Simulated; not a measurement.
The gradient vanishes at this geometry of FH3Si3.

```xyz
7

Si    -0.7898     0.4648     0.3143
Si     1.1662     1.1485     1.3598
Si     1.3321    -0.3528    -0.2018
F     -1.8634    -0.4279     1.0986
H     -0.1797    -0.6009    -0.8550
H     -1.6122     1.1900    -0.6835
H      1.9467    -1.4217    -1.0322
```
Charge 0, spin multiplicity 1.

Task: Is this stationary point a minimum or a saddle point for PBE0/def2-TZVP, restricted? Give the evidence from the Hessian.

Result: Minimum. Vibrational wavenumbers (cm⁻¹): 149, 213, 297, 384, 432, 436, 535, 541, 693, 837, 879, 1375, 1541, 2212, 2230. Another start of this set ends 3.65 kcal/mol lower at this level (F[SiH]1[SiH]=[SiH]1; Cs).
